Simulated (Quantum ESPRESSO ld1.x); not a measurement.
Q: The mean radii <r> (bohr) of the occupied orbitals of an atom or ion are listed with their occupations. Calculated with ld1.x of Quantum ESPRESSO 7.5: Dirac Kohn-Sham, BLYP, spin-unpolarised, spherical densities, point nucleus.

orbital      occ.      <r>
1s1/2           2  0.01552
2s1/2           2  0.06390
2p1/2           2  0.05225
2p3/2           4  0.06111
3s1/2           2   0.1557
3p1/2    0.666667   0.1454
3p3/2     1.33333   0.1586

Name the element and its charge. Open shells, if any, are shared by 2j + 1.

A: Z = 84, polonium, charge +70: Po70+ in [Ne] 3s2 3p2. The 1s radius gives Z: for a bare nucleus <r> = (2 gamma + 1)/(2Z) with gamma = sqrt(1 - (Z/c)^2), 0.01536 bohr for Z = 84, and screening makes it slightly larger (0.01552 here). The occupations add up to 14, and the charge is Z minus that.

Time and hardware: the calculation behind this took 1.2 s (wall time) on one thread (processor not recorded).
